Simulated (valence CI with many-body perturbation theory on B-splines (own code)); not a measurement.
**Hs⁵⁺ in brief**

Computed by configuration interaction combined with many-body perturbation theory (CI+MBPT): three valence electrons over a frozen Dirac-Fock core [Rn] 5f14, a basis of 9 s, 9 p, 10 d, 8 f, 5 g, 3 h, 1 i functions for each j, with the one-electron correlation potential Σ1 (screened to all orders), the two-electron term Σ2, the three-electron term Σ3, Breit, model QED; selected single and double excitations, second order for the rest, scaled by the run's own slope (own B-spline code, finite nucleus).

No measured spectrum was set against this ion. As an estimate, terms of the open shell hold to 2 to 4 % of their energy, and close levels can change places; different configurations can be misplaced against each other by 1,000 to 8,000 cm⁻¹. Core correlation moves these levels by up to 19000 cm⁻¹, and in measured spectra 5 to 20 % of such shifts remained as error; rates that hang on mixing are uncertain with them.

Levels are named by their leading jj configuration (3d3/2^4 stands for four electrons in 3d with j = 3/2), which in mixed levels can hold well under half, so a name can repeat and another be missing.

Rates and lifetimes use the calculated energies. Strong lines usually hold to 10 to 20 %, long lifetimes can be off by a factor of two.

(1) What is the ground level?

(2) What is the ionisation energy?

(3) Among levels below 197910 cm⁻¹, which E1 lines absorb most strongly from the ground level?

(4) Name the longest-lived excited levels whose lifetime is computed, and their main decay.

(5) Where does the other parity begin?

Results:

(1) (6d3/2^3) J=3/2, composition 60 % 6d3 4F + 29 % 6d3 2D + 7 % 6d3 2P, g = 0.628.

(2) 64.497 eV; NIST lists 64 ± 0.5 eV (semi-empirical).

(3) to (6d3/2^2 7p1/2) J=3/2 at 80.56 nm, f = 0.266; to (6d3/2^2 7p1/2) J=1/2 at 74.03 nm, f = 0.105; to (6d3/2^2 7p1/2) J=5/2 at 86.23 nm, f = 0.0843.

(4) (6d3/2^2 6d5/2) J=9/2 at 23684 cm⁻¹ lives 17.3 s, mostly by M1 to (6d3/2^2 6d5/2) J=7/2; (6d3/2^2 6d5/2) J=7/2 at 21898 cm⁻¹ lives 157 ms, mostly by M1 to (6d3/2^2 6d5/2) J=5/2; (6d3/2^2 6d5/2) J=1/2 at 22858 cm⁻¹ lives 29.6 ms, mostly by M1 to (6d3/2^3) J=3/2.

(5) At (6d3/2^2 7p1/2) J=5/2, 115970 cm⁻¹.

The run behind this took 4.3 min (wall time) on one thread of Intel Xeon at 2.3 GHz. The host was shared, so the time is rough.
